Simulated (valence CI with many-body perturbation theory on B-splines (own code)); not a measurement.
Questions on Ra⁴⁸⁺

Computed by relativistic CI+MBPT: four valence electrons over a frozen Dirac-Fock core [Kr], radial functions for each j: 7 s, 7 p, 8 d, 6 f, 4 g, 1 h, with the one-electron correlation potential Σ1, the two-electron term Σ2, the three-electron term Σ3, Breit, model QED; selected CI, second order for the rest (own B-spline code, finite nucleus).

No measured spectrum was set against this ion. As an estimate, large intervals hold to a few tenths of a per cent, small ones and those within an open d or f shell to about a per cent. The list stops below the first excitations out of the core. Only levels of the ground parity were solved; by the run's estimate the other parity begins above the list, which can be wrong where configurations are misplaced.

Levels are named by their leading jj configuration (3d3/2^4 stands for four electrons in 3d with j = 3/2), which in mixed levels can hold well under half, so a name can repeat and another be missing.

Rates and lifetimes use the calculated energies. Strong lines usually hold to 10 to 20 %, long lifetimes can be off by a factor of two.

(1) What is the ground level?

(2) Name the longest-lived excited levels whose lifetime is computed, and their main decay.

(3) How well does LS coupling describe the low levels?

(4) What is the ionisation energy?

## Answers

(1) (4d3/2^4) J=0, composition 61 % 4d⁴ ³P + 24 % 4d⁴ ⁵D + 15 % 4d⁴ ¹S.

(2) (4d3/2^2 4d5/2^2) J=6 at 93.77 eV lives 4.85 ms, mostly by E2 to (4d3/2^3 4d5/2) J=4. The lifetime of (4d3/2^3 4d5/2) J=4 is too uncertain to give, and may be longer. The lifetime of (4d3/2^3 4d5/2) J=3 is too uncertain to give, and may be longer.

(3) Among the lowest 20 levels the leading LS term, summed over configurations, holds 49 % on average. For single configurations the figures are 49 % in LS and 98 % in jj coupling. Terms mix most in the J = 4 level at 47.79 eV, where the leading one holds 28 %.

(4) 2663.7 eV; NIST lists 2662 ± 4 eV (theoretical).

The calculation behind this took 85 s on one thread of Arm Neoverse N1. The host was shared with other jobs.
